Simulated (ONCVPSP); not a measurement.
# U (Z = 92): what ONCVPSP 4.0.1 does with a changed input

Command:

```bash
oncvpsp.x < U.dat > U.out
```

Input:

```
# ATOM AND REFERENCE CONFIGURATION
# atsym  z   nc   nv     iexc    psfile
  U 92.00   13    4        3      upf
#
#   n    l    f
    1    0    2.00
    2    0    2.00
    2    1    6.00
    3    0    2.00
    3    1    6.00
    3    2   10.00
    4    0    2.00
    4    1    6.00
    4    2   10.00
    4    3   14.00
    5    0    2.00
    5    1    6.00
    5    2   10.00
    5    3    3.00
    6    0    2.00
    6    1    6.00
    6    2    1.00
#
# PSEUDOPOTENTIAL AND OPTIMIZATION
# lmax
    2
#
#   l,   rc,      ep,       ncon, nbas, qcut
    0    2.40    0.00    4    7    6.50
    1    3.00    0.00    3    7    5.30
    2    3.95    0.00    3    8    3.30
    3    1.45    0.00    3    8   11.80
#
# LOCAL POTENTIAL
# lloc, lpopt,  rc(5),   dvloc0
    4    3    1.15   -1.00
#
# VANDERBILT-KLEINMAN-BYLANDER PROJECTORs
# l, nproj, debl
    0    2    0.90
    1    2    0.90
    2    2    1.20
    3    1    1.40
#
# MODEL CORE CHARGE
# icmod, fcfact, rcfact
    1    0.30    0.00
#
# LOG DERIVATIVE ANALYSIS
# epsh1, epsh2, depsh
   -4.00    5.00    0.02
#
# OUTPUT GRID
# rlmax, drl
    6.00    0.01
#
# TEST CONFIGURATIONS
# ncnf
    4
# nvcnf
#   n    l    f
    5
    5    3    3.00
    6    0    2.00
    6    1    6.00
    6    2    1.00
    7    0    2.00
#
    5
    5    3    3.00
    6    0    2.00
    6    1    6.00
    6    2    1.00
    7    0    1.00
#
    4
    5    3    3.00
    6    0    2.00
    6    1    6.00
    6    2    0.00
#
    6
    5    3    3.00
    6    0    2.00
    6    1    6.00
    6    2    1.00
    7    0    1.00
    7    1    1.00
#
```

This is an input that runs to its end, with one change: lmax lowered by one with the lists unchanged. The unchanged file is no sound one. Note: ghosts flagged at negative energy: s at -187.0 eV, d at -27.2 eV, p at -20.5 eV; no localised positive-energy state flagged. A true bound ghost makes a file unfit for plane-wave use.

Q: How does the run end?

A: The program refuses the input: "Read ERROR, input data file line 32".

```
ONCVPSP  (Optimized Norm-Conservinng Vanderbilt PSeudopotential)
scalar-relativistic version 4.0.1

Read ERROR, input data file line  32
Program will stop
```
